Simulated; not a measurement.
Kinetic energies: the exact non-interacting value of the Kohn-Sham orbitals and orbital-free approximations, in hartree. Species: Pb4+ [Xe] 4f14 5d10; Po+ [Hg] 6p3. Calculated with a radial shooting solver on a logarithmic mesh with Libxc functionals: non-relativistic Kohn-Sham, exchange-only PBE, spin-polarised, spherical densities, point nucleus. Every spin shell is full or empty, so the densities are truly spherical. Functionals are evaluated on that one density, not self-consistently.

| functional | Pb4+ | Po+ |
|---|---|---|
| exact | 19519.6 | 20674.8 |
| Thomas-Fermi | 18626 | 19738 |
| von Weizsacker | 6854.5 | 7199.4 |
| TF + vW | 25481 | 26937 |
| TF + vW/9 | 19388 | 20538 |
| TF + vW/5 | 19997 | 21177 |
| LC94 | 19525 | 20682 |
| APBEK | 19529 | 20687 |
| Perdew 92 | 19389 | 20539 |
| Thakkar | 19367 | 20513 |
| Pearson | 19358 | 20507 |
| LKT | 22599 | 23906 |
| DePristo-Kress | 19482 | 20636 |
| Ernzerhof | 19429 | 20580 |

Run times: of two timed runs behind this, the shorter took 0.24 s of wall time and the longer 0.28 s, on one thread (processor not recorded).
